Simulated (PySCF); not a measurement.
Mean harmonic wavenumber (cm⁻¹) of eight molecules of H, C, N, O, S and their like: PBE-D3(BJ) beside B3LYP-D3(BJ), computed with PySCF for isolated molecules in the bases named; differences from unrounded values. The eight are the first of their class met in an unordered collection, after screening for sound electronic states; none was chosen by its value. Each level has its own optimised geometry.

| molecule | basis | B3LYP-D3(BJ) | PBE-D3(BJ) | difference |
|---|---|---|---|---|
| phosphorus nitride (NP), SMILES N#P | def2-TZVPD | 1405 | 1341 | -64 |
| C₄H₄OSe, SMILES C1(=C)C(C[Se]1)=O | def2-SVP | 1248 | ? | ? |
| N-ethenylpropan-2-imine (C₅H₉N), SMILES C(=C)N=C(C)C | def2-SVP | 1447 | 1408 | -39 |
| C5H8O, SMILES C=CCOC=C | def2-SVP | 1429 | 1389 | -40 |
| C₄H₆O₃, SMILES CC1(OCO1)C=O | def2-SVP | 1322 | 1279 | -43 |
| C4H10N2, SMILES C(C/C=N\C)N | def2-SVP | 1489 | ? | ? |
| C₆H₆O, SMILES C#CCC1=CCO1 | def2-SVP | 1333 | ? | ? |
| 2-ethylidene-1,3-dioxole (C5H6O2), SMILES CC=C1OC=CO1 | def2-SVP | 1345 | 1308 | -37 |

Problem. Fill in the missing entries. (The exact figures need the calculation; the answer reports its results.)

Solution. 
- C₄H₄OSe, SMILES C1(=C)C(C[Se]1)=O, PBE-D3(BJ): 1211
- C₄H₄OSe, SMILES C1(=C)C(C[Se]1)=O, difference: -36
- C4H10N2, SMILES C(C/C=N\C)N, PBE-D3(BJ): 1448
- C4H10N2, SMILES C(C/C=N\C)N, difference: -41
- C₆H₆O, SMILES C#CCC1=CCO1, PBE-D3(BJ): 1294
- C₆H₆O, SMILES C#CCC1=CCO1, difference: -39

PBE-D3(BJ) lies below B3LYP-D3(BJ) in 8 and above it in 0 of the eight; the mean signed difference is -42 and the largest -64 cm⁻¹.
